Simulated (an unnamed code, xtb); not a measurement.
System: AlBr₂, charge 0, multiplicity 2. SMILES: [Br][Al][Br]

Atoms: Al1, Br2, Br3. Bonds: Al1-Br2, Al1-Br3.

Optimised bond lengths (Å) and angles (degrees) at several levels: GFN-FF with xtb; GFN1-xTB with xtb; GFN2-xTB with xtb; B3LYP-D3(BJ)/def2-TZVP with the unnamed code.

```json
[
 {"coordinate": "Al1-Br2", "GFN-FF": "2.307", "GFN1-xTB": "2.373", "GFN2-xTB": "2.326", "B3LYP-D3(BJ)/def2-TZVP": "2.282"},
 {"coordinate": "Br2-Al1-Br3", "GFN-FF": "176.3", "GFN1-xTB": "115.1", "GFN2-xTB": "179.6", "B3LYP-D3(BJ)/def2-TZVP": "119.3"}
]
```
